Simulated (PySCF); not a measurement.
Someone meant to run HF/6-31G, IEF-PCM(water) run with PySCF on CH₅FGaN (SMILES [CH3][Ga]([NH2])[F]), singlet, at a GFN2-xTB geometry (such geometries of metal compounds can be far from the true shape).

The PySCF input:
```python
from pyscf import gto, scf, solvent

mol = gto.Mole()
mol.atom = '''
    Ga    0.03537342    0.00674580    0.00771075
    F    -1.23015520   -1.14548341   -0.41278483
    C     0.02654510    1.74406023   -1.02867360
    H     0.61645176    1.63690592   -1.93858963
    H     0.44050867    2.54889997   -0.42401266
    H    -1.00428469    1.97172349   -1.30069390
    N     0.98886869   -0.64607856    1.43771325
    H     1.93985287   -0.35786521    1.62957783
    H     0.90094095   -1.64124482    1.61779719
'''
mol.basis = '6-31g'
mol.verbose = 4
mol.build()

mf = scf.RHF(mol)
mf = mf.PCM()
mf.with_solvent.method = 'IEF-PCM'
mf.with_solvent.eps = 1.78
mf.kernel()
```

It wrote (shortened):

```
PySCF version 2.14.0

[INPUT] verbose = 4
[INPUT] num. atoms = 9
[INPUT] num. electrons = 58
[INPUT] charge = 0
[INPUT] spin (= nelec alpha-beta = 2S) = 0
[INPUT] symmetry False subgroup None
[INPUT] Mole.unit = angstrom
[INPUT] Symbol           X                Y                Z      unit          X                Y                Z       unit  Magmom
[INPUT]  1 Ga     0.035373420000   0.006745800000   0.007710750000 AA    0.066846075889   0.012747714491   0.014571205715 Bohr   0.0
[INPUT]  2 F     -1.230155200000  -1.145483410000  -0.412784830000 AA   -2.324656418710  -2.164649925133  -0.780050277075 Bohr   0.0
[INPUT]  3 C      0.026545100000   1.744060230000  -1.028673600000 AA    0.050162968949   3.295796179446  -1.943911375570 Bohr   0.0
[INPUT]  4 H      0.616451760000   1.636905920000  -1.938589630000 AA    1.164924995406   3.093303880479  -3.663403468622 Bohr   0.0
[INPUT]  5 H      0.440508670000   2.548899970000  -0.424012660000 AA    0.832440741796   4.816722862212  -0.801267800748 Bohr   0.0
[INPUT]  6 H     -1.004284690000   1.971723490000  -1.300693900000 AA   -1.897823015194   3.726017389472  -2.457955242892 Bohr   0.0
[INPUT]  7 N      0.988868690000  -0.646078560000   1.437713250000 AA    1.868690997257  -1.220911533353   2.716884288158 Bohr   0.0
[INPUT]  8 H      1.939852870000  -0.357865210000   1.629577830000 AA    3.665790646252  -0.676267236410   3.079455797363 Bohr   0.0
[INPUT]  9 H      0.900940950000  -1.641244820000   1.617797190000 AA    1.702531649905  -3.101503213161   3.057193614191 Bohr   0.0

nuclear repulsion = 282.518997943807
number of shells = 36
number of NR pGTOs = 176
number of NR cGTOs = 64
basis = 6-31g
ecp = {}

******** <class 'pyscf.solvent._attach_solvent.PCMRHF'> ********
method = PCMRHF
initial guess = minao
damping factor = 0
level_shift factor = 0
DIIS = <class 'pyscf.scf.diis.CDIIS'>
diis_start_cycle = 1
diis_space = 8
diis_damp = 0
SCF conv_tol = 1e-09
SCF conv_tol_grad = None
SCF max_cycles = 50
direct_scf = True
direct_scf_tol = 1e-13
******** <class 'pyscf.solvent.pcm.PCM'> (In testing) ********

WARN: PCM is an experimental feature. It is still in testing.
Features and APIs may be changed in the future.

lebedev_order = 29 (302 grids per sphere)
eps = 1.78
frozen = False
Set gradient conv threshold to 3.16228e-05
Initial guess from minao.
PCM E_diel = -0.000374214878481966
Solvent Energy = -0.000374214878481966
init E= -2117.00918722733
  HOMO = -0.294278301814124  LUMO = 0.00705468187758829  gap/eV = 8.19969
PCM E_diel = -0.00913036440095152
Solvent Energy = -0.00913036440095152
cycle= 1 E= -2117.54734764448  delta_E= -0.538  |g|= 0.577  |ddm|= 2.58
  HOMO = -0.374089955597216  LUMO = 0.0872709973636367  gap/eV = 12.55427
PCM E_diel = -0.00594740079728043
Solvent Energy = -0.00594740079728043
cycle= 2 E= -2117.60071461458  delta_E= -0.0534  |g|= 0.37  |ddm|= 0.701
  HOMO = -0.400707279497509  LUMO = 0.0872442565177005  gap/eV = 13.27784
PCM E_diel = -0.00677957280183092
Solvent Energy = -0.00677957280183092
cycle= 3 E= -2117.62285801483  delta_E= -0.0221  |g|= 0.0359  |ddm|= 0.232
  HOMO = -0.401255174238579  LUMO = 0.0888354136878622  gap/eV = 13.33604
PCM E_diel = -0.00668499363998242
Solvent Energy = -0.00668499363998242
cycle= 4 E= -2117.62359443332  delta_E= -0.000736  |g|= 0.00995  |ddm|= 0.0819
  HOMO = -0.399590973808223  LUMO = 0.0889820958776273  gap/eV = 13.29475
PCM E_diel = -0.00667776029864474
Solvent Energy = -0.00667776029864474
cycle= 5 E= -2117.62362920752  delta_E= -3.48e-05  |g|= 0.00388  |ddm|= 0.0135
  HOMO = -0.400146475618951  LUMO = 0.0888358684631996  gap/eV = 13.30589
PCM E_diel = -0.00667552166648537
Solvent Energy = -0.00667552166648537
cycle= 6 E= -2117.62363809145  delta_E= -8.88e-06  |g|= 0.000854  |ddm|= 0.00872
  HOMO = -0.400182237829982  LUMO = 0.0887932206151945  gap/eV = 13.30570
PCM E_diel = -0.00667335964987932
Solvent Energy = -0.00667335964987932
cycle= 7 E= -2117.6236387962  delta_E= -7.05e-07  |g|= 0.000168  |ddm|= 0.00285
  HOMO = -0.400222123528048  LUMO = 0.0887865432117878  gap/eV = 13.30660
PCM E_diel = -0.00667316360345288
Solvent Energy = -0.00667316360345288
cycle= 8 E= -2117.62363880992  delta_E= -1.37e-08  |g|= 7.96e-05  |ddm|= 0.000354
  HOMO = -0.40020369811254  LUMO = 0.0887872673630512  gap/eV = 13.30612
PCM E_diel = -0.00667305725558026
Solvent Energy = -0.00667305725558026
cycle= 9 E= -2117.62363881168  delta_E= -1.77e-09  |g|= 1.3e-05  |ddm|= 8.73e-05
  HOMO = -0.400206078317244  LUMO = 0.0887867195500776  gap/eV = 13.30617
PCM E_diel = -0.00667306591249244
Solvent Energy = -0.00667306591249244
cycle= 10 E= -2117.62363881184  delta_E= -1.54e-10  |g|= 4.37e-06  |ddm|= 3.16e-05
  HOMO = -0.400206330653584  LUMO = 0.0887865942054056  gap/eV = 13.30618
PCM E_diel = -0.00667307142034829
Solvent Energy = -0.00667307142034829
Extra cycle  E= -2117.62363881185  delta_E= -1.64e-11  |g|= 2.14e-06  |ddm|= 7.38e-06
converged SCF energy = -2117.62363881185
```

### Question
Find the mistake and give the fix.

### Answer
The optical dielectric constant of water was typed for the static one. The run ends without an error, but with the wrong result: -2117.62364 Eh against -2117.63614 Eh for the correct input (7.85 kcal/mol). Mend: 78.3553.
```diff
 mf.with_solvent.method = 'IEF-PCM'
-mf.with_solvent.eps = 1.78
+mf.with_solvent.eps = 78.3553
 mf.kernel()
```
